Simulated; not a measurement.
The same ligand exchange along the group F, Cl, Br.

Calculated with an electronic-structure code (gas phase, PBE0-D4/def2-TZVP geometries, no zero-point term in ΔE). CCSD(T)/CBS adds triple-zeta CCSD(T) − MP2 to the extrapolated MP2 energy (def2 sets, frozen cores). This one scheme is used for every species. Functionals use def2-TZVPP. For Br outer-core shells are correlated without core-valence functions, which leaves a few kJ/mol of doubt a bond. Scalar relativity is left out up to krypton. Each species was taken in one conformer, which may not be the lowest.

| reaction | RPA@PBE/def2-TZVPP (kJ/mol) | CCSD(T)/CBS(def2) (kJ/mol) |
| --- | --- | --- |
| `FBF` + CH₃NH₂ → `CNBF` + H–F | 21 | 15 |
| `ClBCl` + CH₃NH₂ → `CNBCl` + HCl | -59 | -61 |
| `BrBBr` + CH₃NH₂ → `CNBBr` + HBr | -70 | -71 |

Largest T1 diagnostic: 0.013, for `FBF`.

Wall-clock times of runs on species here: PBE0-D4/def2-TZVP vibrational analysis (10 runs), 1.2 s to 2 min each. They ran on 2 to 4 threads of AMD EPYC 7R13 or Arm Neoverse V1 (where recorded). Some shared hosts; development build.
